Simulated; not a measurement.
Born–Oppenheimer molecular dynamics of Cl2H2OSn (6 atoms, charge 0, multiplicity 1). It starts from a relaxed structure.

All numbers below come from an electronic-structure code, RKS PBE0-D4/def2-SVP.

* ensemble: NVT, Langevin thermostat
* time step: 0.5 fs
* steps asked: 100
* set temperature: 300 K
* friction: 0.005 /fs
* seed: 993904

First frame:

```xyz
6
Properties=species:S:1:pos:R:3
Sn -0.160 0.087 -0.061
O -0.470 0.206 1.873
H -0.142 -0.563 2.355
Cl 2.131 -0.182 -0.435
H -0.775 1.484 -0.798
Cl -1.175 -1.860 -0.861
```

What does the run give?

All steps were run.

```json
{"steps done": "100", "time covered": "50 fs", "mean temperature over the second half": "192 K", "spread of the potential energy over the second half": "1.2 meV per atom", "mean potential energy of the second half above the start": "15.7 meV per atom"}
```

The mean temperature of the second half is 36 % below the set value. A run of 0.05 ps of so small a system gives no equilibrium averages.

What happens to the structure?

The same pairs are bonded in the first frame and the last. Pairs count as bonded within 1.25 times the sum of covalent radii (0.12 Å more for H–H). The details hang on the random start.

How do temperature and energy run in time?


```tsv
time (fs)	T (K)	potential energy less start (eV)
0	250	0.000
4	181	0.021
8	177	0.032
12	195	0.052
16	193	0.052
20	197	0.059
24	151	0.087
28	174	0.097
32	193	0.105
36	225	0.088
40	175	0.091
44	210	0.089
48	205	0.103
```

Run time: 4.4 min on 2 threads of Arm Neoverse V1, on a shared host, peak memory 0.19 GiB.
